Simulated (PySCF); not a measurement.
A calculated (LDA, PySCF 2.14, x2c-TZVPPall, the spin-free X2C one-electron Hamiltonian (Gaussian nucleus)) atom or ion has these occupied shells.

```csv
shell,electrons,orbital energy (eV),"rms radius, mean of both spins (bohr)"
1s α,1,-95438.3,0.0172
1s β,1,-95438.2,0.0172
2s α,1,-17325.8,0.0695
2s β,1,-17325.8,0.0695
2p α,3,-14839.9,0.0644
2p β,3,-14839.9,0.0644
3s α,1,-4251.3,0.177
3s β,1,-4251.3,0.177
3p α,3,-3541.9,0.181
3p β,3,-3541.9,0.181
3d α,5,-2809.4,0.165
3d β,5,-2809.3,0.165
4s α,1,-1023.6,0.387
4s β,1,-1023.5,0.387
4p α,3,-789.55,0.413
4p β,3,-789.49,0.413
4d α,5,-517.58,0.437
4d β,5,-517.52,0.437
4f α,7,-225.00,0.455
4f β,7,-224.93,0.455
5s α,1,-216.12,0.835
5s β,1,-215.98,0.835
5p α,3,-147.85,0.947
5p β,3,-147.69,0.947
5d α,5,-69.769,1.20
5d β,5,-69.415,1.20
6s α,1,-48.122,1.95
6s β,1,-46.837,1.95
6p α,2,-33.257,2.37
```

**Question.** Name the element and its charge.

**Answer.** At³⁺ (astatine, charge +3), in [Xe] 4f14 5d10 6s2 6p2, high-spin 3P determinant.
